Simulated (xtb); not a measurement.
HgI2, charge +1, doublet, at a GFN2-xTB geometry (such geometries of metal compounds can be far from the true shape) (a state made from the parent by changing its charge; the spin is typed, not shown lowest).

The xtb input:
```
$ xtb mol.xyz --gfn 0 --chrg 1 --uhf 1 --etemp 10000 --json

# file mol.xyz
3

Hg     0.00000000     0.00000000     0.00000000
I      0.00000000     0.00000000     2.68280601
I     -0.00000000    -0.00000000    -2.68280601
```

Task: Predict the total energy (a free energy at this electronic temperature) from GFN0-xTB (xtb).

Result: -6.1157 Eh

Task: Give the partial charges in atom order at the level GFN0-xTB.

Result: Hg1 0.45, I2 0.28, I3 0.28
